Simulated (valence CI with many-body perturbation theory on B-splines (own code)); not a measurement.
# Db⁷³⁺: electric-dipole lines

Calculated by configuration interaction combined with many-body perturbation theory (CI+MBPT): four valence electrons over a frozen Dirac-Fock core [Ar] 3d10, radial functions for each j: 11 s, 11 p, 9 d, 7 f, 5 g, 2 h, 1 i, with the one-electron correlation potential Σ1, the two-electron term Σ2, the three-electron term Σ3, Breit, model QED; selected CI, second order for the rest (own B-spline code, finite nucleus).

The last digits are not significant, and no measured levels were compared; by estimate large intervals hold to a few tenths of a per cent, small ones and those within an open d or f shell to about a per cent.

Lines 1 to 50 of 254 in falling wavelength, among levels below 1967.4 eV, chosen from the strongest by gf and those to the six lowest levels. Wavelengths and rates use the calculated energies. Electric multipoles are in the length gauge, E1 and E2 with the static RPA response of the core. Weak lines are less certain than strong ones. Lines between different terms over intervals too small for the method are left out, as are lines whose strength nearly cancels. The highest levels of a list are the least certain.

Levels are named by their leading jj configuration (3d3/2^4 stands for four electrons in 3d with j = 3/2), which in mixed levels can hold well under half, so a name can repeat and another be missing. Letters in brackets count levels of one name in rising energy.

```
λ vac (nm)                           Upper                           Lower   A (s⁻¹)  S (a.u.) with core polarisation  S without
     8.056  (4s 4p1/2 4p3/2 4d3/2) J=3 [a]          (4s^2 4p3/2 4d3/2) J=2  1.24e+10                         2.23e-02   2.35e-02
     7.609  (4s 4p1/2 4p3/2 4d5/2) J=4 [a]          (4s^2 4p3/2 4d5/2) J=4  8.88e+09                         1.74e-02   1.83e-02
     7.486          (4s 4p1/2^2 4d3/2) J=2          (4s^2 4p1/2 4d3/2) J=1  2.87e+10                         2.97e-02   3.12e-02
     7.460      (4s 4p1/2 4p3/2 4d3/2) J=4          (4s^2 4p3/2 4d3/2) J=3  3.23e+10                         5.96e-02   6.27e-02
     7.149  (4s 4p1/2 4p3/2 4d5/2) J=4 [b]          (4s^2 4p3/2 4d5/2) J=3  1.34e+10                         2.17e-02   2.28e-02
     6.900  (4s 4p1/2 4p3/2 4d3/2) J=2 [b]          (4s^2 4p3/2 4d3/2) J=2  3.34e+10                         2.71e-02   2.84e-02
     6.885      (4s 4p1/2 4p3/2 4d5/2) J=5          (4s^2 4p3/2 4d5/2) J=4  4.41e+10                         7.81e-02   8.21e-02
     6.883  (4s 4p1/2 4p3/2 4d5/2) J=3 [a]          (4s^2 4p3/2 4d5/2) J=2  1.48e+10                         1.66e-02   1.75e-02
     6.838          (4s 4p1/2^2 4f5/2) J=2          (4s^2 4p1/2 4f5/2) J=2  1.94e+10                         1.53e-02   1.60e-02
     6.797          (4s 4p1/2^2 4p3/2) J=2          (4s^2 4p1/2 4p3/2) J=2  3.82e+10                         2.96e-02   3.11e-02
     6.779  (4s 4p1/2 4p3/2 4d3/2) J=1 [b]          (4s^2 4p3/2 4d3/2) J=0  3.30e+10                         1.52e-02   1.60e-02
     6.758  (4s 4p1/2 4p3/2 4d5/2) J=4 [c]          (4s^2 4p3/2 4d5/2) J=3  3.26e+10                         4.47e-02   4.70e-02
     6.757          (4s 4p1/2 4p3/2^2) J=3              (4s^2 4p3/2^2) J=2  4.40e+10                         4.69e-02   4.93e-02
     6.752          (4s 4p1/2^2 4f5/2) J=3          (4s^2 4p1/2 4f5/2) J=2  5.62e+10                         5.97e-02   6.27e-02
     6.718  (4s 4p1/2 4p3/2 4d3/2) J=3 [b]          (4s^2 4p3/2 4d3/2) J=2  2.23e+10                         2.34e-02   2.45e-02
     6.717          (4s 4p1/2^2 4d5/2) J=3          (4s^2 4p1/2 4d5/2) J=3  3.87e+10                         4.05e-02   4.25e-02
     6.696  (4s 4p1/2 4p3/2 4d3/2) J=2 [c]          (4s^2 4p3/2 4d3/2) J=1  2.55e+10                         1.89e-02   1.99e-02
     6.663       (4p1/2^2 4p3/2 4d3/2) J=2  (4s 4p1/2 4p3/2 4d3/2) J=3 [b]  3.11e+10                         2.27e-02   2.38e-02
     6.650  (4s 4p1/2 4p3/2 4d3/2) J=1 [c]          (4s^2 4p3/2 4d3/2) J=1  5.37e+10                         2.34e-02   2.45e-02
     6.639          (4s 4p1/2^2 4d5/2) J=3          (4s^2 4p1/2 4d5/2) J=2  5.32e+10                         5.37e-02   5.64e-02
     6.627  (4s 4p1/2 4p3/2 4d5/2) J=3 [b]          (4s^2 4p3/2 4d5/2) J=2  3.46e+10                         3.48e-02   3.65e-02
     6.599          (4s 4p1/2^2 4f7/2) J=4          (4s^2 4p1/2 4f7/2) J=4  4.39e+10                         5.60e-02   5.87e-02
     6.597  (4s 4p1/2 4p3/2 4d3/2) J=3 [c]          (4s^2 4p3/2 4d3/2) J=3  5.79e+10                         5.74e-02   6.03e-02
     6.588           (4p1/2^2 4p3/2^2) J=2      (4s 4p1/2 4p3/2^2) J=2 [b]  3.64e+10                         2.57e-02   2.70e-02
     6.577          (4s 4p1/2^2 4f7/2) J=4          (4s^2 4p1/2 4f7/2) J=3  7.64e+10                         9.65e-02   1.01e-01
     6.561          (4s 4p1/2^2 4p3/2) J=2          (4s^2 4p1/2 4p3/2) J=1  4.24e+10                         2.96e-02   3.11e-02
     6.551  (4s 4p1/2 4p3/2 4d5/2) J=1 [c]          (4s^2 4p3/2 4d5/2) J=1  5.15e+10                         2.14e-02   2.25e-02
     6.506       (4p1/2^2 4p3/2 4d3/2) J=0  (4s 4p1/2 4p3/2 4d3/2) J=1 [b]  1.27e+11                         1.73e-02   1.82e-02
     6.494      (4s 4p1/2 4p3/2^2) J=1 [a]              (4s^2 4p3/2^2) J=0  3.59e+10                         1.45e-02   1.53e-02
     6.493       (4p1/2^2 4p3/2 4d3/2) J=2  (4s 4p1/2 4p3/2 4d3/2) J=2 [b]  4.62e+10                         3.12e-02   3.28e-02
     6.489          (4s 4p1/2^2 4d3/2) J=1          (4s^2 4p1/2 4d3/2) J=2  8.58e+10                         3.47e-02   3.64e-02
     6.477  (4s 4p1/2 4p3/2 4d5/2) J=2 [c]          (4s^2 4p3/2 4d5/2) J=1  5.49e+10                         3.68e-02   3.87e-02
     6.426          (4s 4p1/2^2 4f5/2) J=2          (4s^2 4p1/2 4f5/2) J=3  8.45e+10                         5.54e-02   5.81e-02
     6.419  (4s 4p1/2 4p3/2 4d5/2) J=2 [b]          (4s^2 4p3/2 4d5/2) J=2  4.64e+10                         3.03e-02   3.18e-02
     6.381          (4s 4p1/2^2 4f7/2) J=3          (4s^2 4p1/2 4f7/2) J=4  8.75e+10                         7.85e-02   8.24e-02
     6.360          (4s 4p1/2^2 4f7/2) J=3          (4s^2 4p1/2 4f7/2) J=3  2.67e+10                         2.37e-02   2.49e-02
     6.350          (4s 4p1/2^2 4f5/2) J=3          (4s^2 4p1/2 4f5/2) J=3  5.26e+10                         4.65e-02   4.88e-02
     6.265          (4s 4p1/2^2 4d5/2) J=2          (4s^2 4p1/2 4d5/2) J=3  9.40e+10                         5.70e-02   5.98e-02
     6.262          (4s 4p1/2^2 4d3/2) J=2          (4s^2 4p1/2 4d3/2) J=2  6.27e+10                         3.80e-02   3.99e-02
     6.225  (4s 4p1/2 4p3/2 4d5/2) J=3 [d]          (4s^2 4p3/2 4d5/2) J=3  5.50e+10                         4.58e-02   4.81e-02
     6.198          (4s 4p1/2^2 4d5/2) J=2          (4s^2 4p1/2 4d5/2) J=2  2.59e+10                         1.52e-02   1.60e-02
     6.171  (4s 4p1/2 4p3/2 4d5/2) J=4 [b]          (4s^2 4p3/2 4d5/2) J=4  3.29e+10                         3.43e-02   3.60e-02
     6.138  (4s 4p1/2 4p3/2 4d5/2) J=2 [d]          (4s^2 4p3/2 4d5/2) J=3  7.28e+10                         4.15e-02   4.36e-02
     6.042          (4s 4p1/2^2 4p3/2) J=1          (4s^2 4p1/2 4p3/2) J=2  1.16e+11                         3.77e-02   3.96e-02
     6.009      (4s 4p1/2 4p3/2^2) J=1 [a]              (4s^2 4p3/2^2) J=2  4.58e+10                         1.47e-02   1.54e-02
     6.001      (4s 4p1/2 4p3/2^2) J=2 [b]              (4s^2 4p3/2^2) J=2  6.64e+10                         3.54e-02   3.72e-02
     5.965  (4s 4p1/2 4p3/2 4d5/2) J=3 [c]          (4s^2 4p3/2 4d5/2) J=4  7.29e+10                         5.34e-02   5.61e-02
     5.897      (4s 4p1/2 4p3/2^2) J=1 [b]              (4s^2 4p3/2^2) J=2  4.50e+10                         1.37e-02   1.43e-02
     5.878  (4s 4p1/2 4p3/2 4d5/2) J=4 [c]          (4s^2 4p3/2 4d5/2) J=4  3.09e+10                         2.79e-02   2.92e-02
     5.870  (4s 4p1/2 4p3/2 4d3/2) J=1 [d]          (4s^2 4p3/2 4d3/2) J=2  5.61e+10                         1.68e-02   1.76e-02
```

Cost: the run behind this took 3.6 min of wall time on one thread of Arm Neoverse V1. The host was shared, so the time is rough.
